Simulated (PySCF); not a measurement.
Compound: C3H5NS2Si.
SMILES with atom numbers: `[SiH3:1][S:2][c:3]1[cH:4][n:5][s:6][cH:7]1` (hydrogens: H8, H9, H10 on Si1; H11 on C4; H12 on C7)

A GFN2-xTB structure was refined with PySCF, PBE0-D3(BJ)/def2-SVP geometry optimisation, gas phase. Its GFN2-xTB values:

```
  coordinate  GFN2-xTB
      Si1–S2   2.153 Å
      Si1–H8   1.458 Å
     Si1–H10   1.451 Å
       S2–C3   1.764 Å
       C3–C4   1.414 Å
       C3–C7   1.368 Å
       C4–N5   1.302 Å
      C4–H11   1.076 Å
       N5–S6   1.632 Å
       S6–C7   1.710 Å
      C7–H12   1.070 Å
   Si1–S2–C3     99.0°
    S2–C3–C4    125.7°
    S2–C3–C7    124.5°
    C3–C4–N5    115.6°
    C3–C7–S6    109.3°
    C4–C3–C7    109.9°
    C4–N5–S6    111.3°
    N5–S6–C7     93.9°
Si1–S2–C3–C4      -68°
```

Q: How do these coordinates change at the PBE0-D3(BJ)/def2-SVP level?

A: 
```tsv
coordinate	PBE0-D3(BJ)/def2-SVP (Å or °)	change
Si1–H10	1.491	+0.040
Si1–H8	1.493	+0.035
N5–S6	1.658	+0.026
C7–H12	1.090	+0.020
C4–H11	1.094	+0.018
C3–C4	1.429	+0.015
S2–C3	1.773	+0.009
C3–C7	1.377	+0.009
C4–N5	1.309	+0.007
S6–C7	1.705	-0.005
Si1–S2	2.155	+0.002
C4–N5–S6	109.4	-1.9
Si1–S2–C3	97.3	-1.7
N5–S6–C7	95.2	+1.3
C3–C4–N5	116.5	+0.9
S2–C3–C7	125.3	+0.8
S2–C3–C4	124.9	-0.8
C3–C7–S6	109.0	-0.3
C4–C3–C7	109.8	-0.1
Si1–S2–C3–C4	-90	-22
```

The energy falls by 2.8 kcal/mol over 8 energy and gradient evaluations, the largest force component goes from 0.0201 to 4.4e-04 Eh/bohr, and the atoms move by 0.273 Å rms after alignment. The bond that changes most is Si1–H10 (SiH3 silicon to Si–H hydrogen), which lengthens by 0.040 Å. Bonds longer at the end by more than 0.005 Å: 10 of 12; shorter: 0. Among the dihedrals that turn most is Si1–S2–C3–C4, from -68° to -90°. Rotational constants go from 3856, 829.1, 777.5 to 3645, 811.4, 807.4 MHz.

The run used 135 basis functions and 64 SCF cycles in all.

PBE0-D3(BJ)/def2-SVP frequencies: not computed here. The numbers are those of one conformer.

The PBE0-D3(BJ)/def2-SVP geometry optimisation behind this (12 atoms in its input) took 2.1 min on one thread (processor not recorded).
